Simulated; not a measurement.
Computed with an electronic-structure code on PBE0-D4/def2-TZVP structures; ΔE is electronic, products minus reactants. CCSD(T)/CBS adds triple-zeta CCSD(T) − MP2 to the extrapolated MP2 energy (def2 sets, frozen cores). Functionals use def2-TZVPP. HSE06 is defined as in plane-wave codes. For Ga outer-core shells are correlated without core-valence functions, which leaves a few kJ/mol of doubt a bond. Scalar relativity is left out up to krypton. Each species was taken in one conformer, which may not be the lowest.

`[OH][Al]([Cl])[Cl]` + `C[CH2][GaH][CH3]` → `C[CH2][Al]([OH])[Cl]` + `[CH3][GaH][Cl]`  (redistribution)

`[OH][Al]([Cl])[Cl]`:

Cartesian coordinates in Å:
```
O 0.416 1.242 -0.205
Al -0.197 -0.263 0.211
Cl -1.350 -0.421 1.924
Cl 0.175 -1.948 -0.949
H 0.956 1.390 -0.980
```

`C[CH2][GaH][CH3]`:

Cartesian coordinates in Å:
```
C 0.475 0.085 -1.710
C -0.880 0.262 -1.035
Ga -0.891 0.069 0.935
C 0.751 -0.331 1.949
H 0.896 -0.905 -1.518
H 0.413 0.204 -2.797
H 1.205 0.814 -1.348
H -1.304 1.247 -1.266
H -1.610 -0.453 -1.434
H -2.253 0.238 1.719
H 1.631 -0.423 1.310
H 0.629 -1.263 2.509
H 0.938 0.454 2.687
```

`C[CH2][Al]([OH])[Cl]`:

```xyz
11

C    -1.361    0.825   -0.562
C    -0.341    0.490    0.525
Al    1.035   -0.790    0.041
O     2.212   -1.242    1.166
Cl    1.110   -1.652   -1.880
H    -1.907   -0.062   -0.892
H    -0.883    1.247   -1.450
H    -2.099    1.552   -0.211
H    -0.843    0.101    1.419
H     0.170    1.398    0.868
H     2.909   -1.868    0.976
```

`[CH3][GaH][Cl]`:

Cartesian coordinates in Å:
```
C 0.001 -0.845 -0.453
Ga 0.176 0.916 0.370
Cl -1.402 1.494 1.728
H 0.021 -0.756 -1.542
H -0.928 -1.325 -0.149
H 0.842 -1.479 -0.161
H 1.291 1.995 0.208
```

| level | ΔE (kJ/mol) |
| --- | --- |
| BLYP-D4 | -2.5 |
| r2SCAN0-D4 | 0.0 |
| BHLYP-D4 | -1.5 |
| CAM-B3LYP-D4 | -1.0 |
| r2SCAN | -0.2 |
| r2SCANh | -0.2 |
| HSE06 | -3.2 |
| CCSD/def2-TZVPP | 4.4 |

Task: What does CCSD(T)/CBS give? (Best estimate.)

Result: The calculation gave: +7.0 kJ/mol. The listed levels differ from it by -9.5, -7.0, -8.5, -8.0, -7.2, -7.2, -10.2, -2.6 kJ/mol.

Largest T1 diagnostic among the species: 0.011.

At CCSD(T), def2-SVP lies −9.2 kJ/mol from the extrapolated value and def2-TZVPP −2.6 kJ/mol. Leaving LDA and LC-ωPBE aside and taking each functional with its dispersion term where it has one, the values, not all of them listed here, spread over 4.6 kJ/mol, from PBE-D4 to PBE-QIDH.

CCSD(T)/CBS has its own doubt, a few kJ/mol and more with outer-core shells, so smaller differences from it don't rank the levels.

Wall-clock times of runs on species here (5 to 13 atoms): LC-wPBE/def2-TZVPP single point (2 runs), 1.4 to 2.4 s each; PBE-D4/def2-TZVPP single point (4 runs), 1.6 to 2.6 s each; BHLYP-D4/def2-TZVPP single point (4 runs), 1.7 to 3.1 s each; B3LYP-D4/def2-TZVPP single point (4 runs), 2.4 to 4.8 s each; PBE0-D4/def2-TZVP relaxation (4 runs), 13 to 62 s each; PBE0-D4/def2-TZVP vibrational analysis (4 runs), 37 s to 2.6 min each. They ran on 2 to 4 threads of Arm Neoverse V1 or Arm Neoverse V2 (where recorded). Some hosts were shared, and the program was a development build.
